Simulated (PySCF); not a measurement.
## Electric field gradients and quadrupole coupling constants

Species: Cu(AsH3)(CN), CH₃AsCuN (singlet state).
Structure used (PBE0-D3(BJ)/def2-SVP), in Å, numbered top down from 1:
```xyz
7
CH3AsCuN angstrom
Cu     0.000   -0.003   -0.936
As    -0.008   -0.029    1.371
H      0.540   -1.223    2.111
H     -1.316    0.092    2.112
H      0.751    1.042    2.115
C      0.012    0.045   -2.804
N      0.020    0.076   -3.968
```

Field gradients from the PBE0/pcSseg-1 (pcSseg-2 on Cu) density (PySCF, non-relativistic), principal values in atomic units, ordered |Vxx| ≤ |Vyy| ≤ |Vzz|:

```
atom     Vxx     Vyy      Vzz
 Cu1  0.5718  0.5744  -1.1462
 As2  1.0744  1.0767  -2.1511
  N7  0.5398  0.5400  -1.0797
```

**Question.** Find the asymmetry η = (Vxx − Vyy)/Vzz and the couplings χ = eQV/h (234.96 MHz × Q in barn × V in au), with Q(63Cu) = −0.22 b, Q(75As) = 0.314 b, Q(14N) = 0.02044 b.

**Answer.** 
```json
{"atom": "Cu1", "environment": "copper bonded to As and C", "nucleus": "63Cu", "η": "0.00", "χzz (MHz)": "59.25", "χxx (MHz)": "-29.56", "χyy (MHz)": "-29.69"}
{"atom": "As2", "environment": "arsenic bonded to Cu and 3 H", "nucleus": "75As", "η": "0.00", "χzz (MHz)": "-158.7", "χxx (MHz)": "79.3", "χyy (MHz)": "79.4"}
{"atom": "N7", "environment": "nitrogen bonded to C", "nucleus": "14N", "η": "0.00", "χzz (MHz)": "-5.19", "χxx (MHz)": "2.59", "χyy (MHz)": "2.59"}
```

The gradient is axial or nearly so (η below 0.05) at Cu1, As2 and N7. 

**Question.** What is Vzz at N7 in SI units (1 au = 9.71736 × 10²¹ V/m²)?

**Answer.** -1.0797 au = -10.492 × 10²¹ V/m².

**Question.** What couplings would deuterons (Q(2H) = 0.00286 b) have in place of the hydrogens, at this geometry?

**Answer.** 
```tsv
atom	bonded to	bond length (Å)	Vzz (au)	η	χzz (kHz)
H3	As2	1.508	0.1550	0.05	104
H4	As2	1.508	0.1550	0.05	104
H5	As2	1.508	0.1550	0.05	104
```

Geometry: PBE0-D3(BJ)/def2-SVP; no solvent, vibrations or thermal averaging. The calculation is non-relativistic, for arsenic too. A larger basis could move these couplings by a tenth or more. Field gradients at transition-metal nuclei can change strongly with the functional.

Run time: the PBE0/pcSseg-1 Cu:pcSseg-2 NMR shielding run behind this (7 atoms in its input) took 18 s on one thread (processor not recorded).
